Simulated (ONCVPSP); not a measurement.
## Cm: ONCV pseudisation with PBE, scalar-relativistic reference atom.

ONCVPSP 4.0.1 input, shortened (lines: element, Z, core and valence counts, functional; n l f; lmax; l rc ep ncon nbas qcut; lloc lpopt rc5 dvloc0; l nproj debl; icmod fcfact rcfact), PBE, scalar-relativistic:

```
  Cm 96.00   13    5        4      upf
    1    0    2.00
    2    0    2.00
    2    1    6.00
    3    0    2.00
    3    1    6.00
    3    2   10.00
    4    0    2.00
    4    1    6.00
    4    2   10.00
    4    3   14.00
    5    0    2.00
    5    1    6.00
    5    2   10.00
    5    3    7.00
    6    0    2.00
    6    1    6.00
    6    2    1.00
    7    0    2.00
    3
    0    2.55    0.00    5   10    5.30
    1    2.60    0.00    4    8    4.30
    2    4.00    0.00    4    9    4.20
    3    1.65    0.00    4    9   12.40
    4    5    1.15    0.00
    0    2    3.40
    1    2    3.60
    2    2    3.30
    3    2    3.80
    3    2.75    1.55
```

All-electron outer shells of the reference configuration (PBE, scalar-relativistic, ld1.x):

```json
{"shell": "5d", "level (eV)": "-121.04", "outermost node (bohr)": "0.40", "outermost maximum (bohr)": "0.73"}
{"shell": "6s", "level (eV)": "-56.05", "outermost node (bohr)": "0.72", "outermost maximum (bohr)": "1.23"}
{"shell": "6p", "level (eV)": "-25.95", "outermost node (bohr)": "0.82", "outermost maximum (bohr)": "1.49"}
{"shell": "5f", "level (eV)": "-6.80", "outermost node (bohr)": "0.40", "outermost maximum (bohr)": "0.91"}
{"shell": "7s", "level (eV)": "-4.53", "outermost node (bohr)": "1.60", "outermost maximum (bohr)": "3.23"}
{"shell": "6d", "level (eV)": "-2.01", "outermost node (bohr)": "0.98", "outermost maximum (bohr)": "2.25"}
```

Results:

* Cutoffs needed: 52 Ha and 58 Ha (the cutoffs (Ha) at which the residual kinetic energy of the hardest occupied pseudo-wave falls to 1 and 0.1 mHa per electron)
* Ghost test: ghosts flagged at negative energy: s at -178.4 eV; GHOST(+) flagged for p at 9.1 eV; a true bound ghost makes a file unfit for plane-wave use
* Configuration tests: 1 of 4 tests not solved or not reliable
* rms error of d²Exc/dni dnj: 4.26 mHa without and 1.73 mHa with the model core

Generation and tests took about 5.7 s on one core of a shared server CPU.
